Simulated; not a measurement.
Ideal-gas functions of AlBFH3O2, SMILES `B[O][Al]([OH])[F]` at 298.15 K and 1 bar, from a frequency run at PBE0-D4/def2-TZVP.

Molar mass 91.81 g/mol, point group Cs (symmetry number 1), electronic degeneracy 1, moments of inertia 77.863, 181.429, 254.859 u Å². Harmonic wavenumbers (cm⁻¹, unscaled): 66, 74, 141, 225, 261, 282, 347, 622, 638, 882, 951, 1009, 1060, 1252, 1468, 2528, 2607, 3969.

Use S(trans) = R[1.5 ln M + 2.5 ln T − 1.1517]; rotational temperatures θ = 24.2544 K / I; S(rot) = R[ln(√π/σ · √(T³/θAθBθC)) + 1.5]; for each mode x = 1.438777 ν̃/T, S = R[x/(eˣ − 1) − ln(1 − e⁻ˣ)] and H = RT x/(eˣ − 1); 1 cm⁻¹ = 0.0119627 kJ/mol; R = 8.31446 J/(mol·K).

Task: By hand: the entropy, in J/(mol·K).

Result: Translation 165.2. Rotation: θ = 0.3115, 0.1337, 0.0952 K, giving 111.3. Vibration, mode by mode: 17.86, 16.92, 11.67, 8.03, 6.92, 6.37, 4.94, 1.73, 1.63, 0.63, 0.48, 0.38, 0.31, 0.14, 0.06, 0.00, 0.00, 0.00, in all 78.1. Electronic 0.0. Sum 354.6 J/(mol·K).

Task: By hand: H − E and G − E in kJ/mol, counted from the electronic energy.

Result: Zero-point energy ½ × 18382 × 0.0119627 = 109.9; thermal vibration 11.9; translation, rotation and pV give 4 RT = 9.9. H − E = 131.7 kJ/mol, and G − E = 131.7 − 298.15 × 354.6/1000 = 26.0 kJ/mol.

Vibration gives 22 % of the entropy, 46.5 J/(mol·K) of it from the modes under 150 cm⁻¹: soft modes count most, and the harmonic formula is weakest for them. The sum counts one conformer and one mirror image; others add a mixing term.

Wall-clock times of runs on this molecule (8 atoms): PBE0-D4/def2-TZVP relaxation, 27 s; PBE0-D4/def2-TZVP vibrational analysis, 2.1 min. They ran on 2 threads of Arm Neoverse V1. The hosts were shared, and the program was a development build.
